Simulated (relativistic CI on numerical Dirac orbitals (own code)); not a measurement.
**Energy levels of Pa LII**

These numbers are calculated, not measured: Dirac-Coulomb-Breit CI, KLI orbitals optimised for each configuration, QED by a radiative potential, unscaled Slater integrals (own radial code, finite nucleus).

CI space (outside the closed core [Ar] 3d10): 4s²4p⁶4d⁴, 4s²4p⁶4d³4f, 4s²4p⁵4d⁵, 4s4p⁶4d⁵, 4s4p⁶4d⁴4f, 4s²4p⁶4d³5s, 4s²4p⁶4d³5d, 4s²4p⁶4d³5g, 4p⁶4d⁶, 4p⁵4d⁷, 4s²4p⁶4d²5s², 4s²4p⁶4d4f5s², 4s4p⁶4d²4f5s², 4s²4p⁶4d5s²5d. Double excitations out of closed p, d and f shells are left out; levels of such configurations are missing from the list, as are those of other unlisted configurations, and high levels can miss mixing partners.

The lowest level is 4s²4p⁶4d⁴ ³P0, with 61 % of that term; Hund's rules for 4s²4p⁶4d⁴ give ⁵D with J = 0, of which the calculation keeps J, while another term leads.

| No. | Configuration | Term | J | E (eV) | % | Next component (%) | Landé g |
| --- | --- | --- | --- | --- | --- | --- | --- |
| 1 | 4s²4p⁶4d⁴ | ³P | 0 | 0.000 | 61 | 24 ⁵D |  |
| 2 | 4s²4p⁶4d⁴ | ⁵D | 1 | 49.690 | 55 | 45 ³P | 1.494 |
| 3 | 4s²4p⁶4d⁴ | ³F | 4 | 56.764 | 28 | 26 ¹G | 1.056 |
| 4 | 4s²4p⁶4d⁴ | ⁵D | 2 | 58.465 | 27 | 20 ¹D | 1.182 |
| 5 | 4s²4p⁶4d⁴ | ³F | 3 | 60.133 | 31 | 20 ³G | 1.101 |
| 6 | 4s²4p⁶4d⁴ | ⁵D | 0 | 104.197 | 67 | 24 ¹S |  |
| 7 | 4s²4p⁶4d⁴ | ⁵D | 2 | 104.202 | 58 | 14 ³P | 1.322 |
| 8 | 4s²4p⁶4d⁴ | ³H | 4 | 106.281 | 40 | 33 ⁵D | 1.137 |
| 9 | 4s²4p⁶4d⁴ | ⁵D | 3 | 107.029 | 48 | 28 ³G | 1.190 |
| 10 | 4s²4p⁶4d⁴ | ³H | 5 | 109.480 | 66 | 34 ³G | 1.083 |
| 11 | 4s²4p⁶4d⁴ | ¹I | 6 | 111.474 | 55 | 45 ³H | 1.067 |
| 12 | 4s²4p⁶4d⁴ | ³D | 1 | 111.972 | 45 | 38 ³P | 1.042 |
| 13 | 4s²4p⁶4d⁴ | ³F | 3 | 113.523 | 45 | 22 ³G | 1.052 |
| 14 | 4s²4p⁶4d⁴ | ³G | 4 | 114.345 | 52 | 41 ¹G | 1.032 |
| 15 | 4s²4p⁶4d⁴ | ³F | 2 | 115.102 | 34 | 29 ³P | 1.069 |
| 16 | 4s²4p⁶4d⁴ | ³F | 2 | 122.042 | 53 | 28 ³P | 0.968 |
| 17 | 4s²4p⁶4d⁴ | ³F | 4 | 124.830 | 65 | 30 ¹G | 1.174 |
| 18 | 4s²4p⁶4d⁴ | ¹D | 2 | 131.863 | 49 | 25 ³P | 1.093 |
| 19 | 4s²4p⁶4d⁴ | ¹S | 0 | 141.281 | 53 | 47 ³P |  |
| 20 | 4s²4p⁶4d⁴ | ⁵D | 4 | 160.882 | 42 | 24 ³H | 1.178 |
| 21 | 4s²4p⁶4d⁴ | ³F | 3 | 161.417 | 40 | 35 ⁵D | 1.222 |
| 22 | 4s²4p⁶4d⁴ | ³D | 1 | 164.140 | 45 | 30 ³P | 1.046 |
| 23 | 4s²4p⁶4d⁴ | ³G | 5 | 165.376 | 66 | 34 ³H | 1.136 |
| 24 | 4s²4p⁶4d⁴ | ³H | 6 | 165.946 | 55 | 45 ¹I | 1.085 |
| 25 | 4s²4p⁶4d⁴ | ³F | 2 | 169.536 | 45 | 36 ³P | 1.057 |
| 26 | 4s²4p⁶4d⁴ | ³D | 3 | 170.662 | 37 | 29 ¹F | 1.086 |
| 27 | 4s²4p⁶4d⁴ | ¹S | 0 | 174.344 | 68 | 26 ³P |  |
| 28 | 4s²4p⁶4d⁴ | ³P | 1 | 178.563 | 87 | 10 ³D | 1.390 |
| 29 | 4s²4p⁶4d⁴ | ³F | 3 | 178.787 | 63 | 33 ¹F | 1.057 |
| 30 | 4s²4p⁶4d⁴ | ¹G | 4 | 179.326 | 62 | 25 ³F | 1.051 |

Energies count from the lowest computed level.

The mean weight of the leading LS term, summed over parents, in these 30 levels is 51 %, and that of the leading jj configuration (from the same eigenvectors) 99 %, so jj coupling describes them better and the LS labels are nominal.

At this charge energies of transitions that change n are usually good to better than 1 %, and those within a shell (Δn = 0) to a few per cent.

LS names give the leading component of a level, which can be under half, so a name can repeat, a term be missing and a line seem to break the LS rules.

The run behind this took 1.3 s of wall time on one thread of Arm Neoverse V2. The host was shared with other jobs.
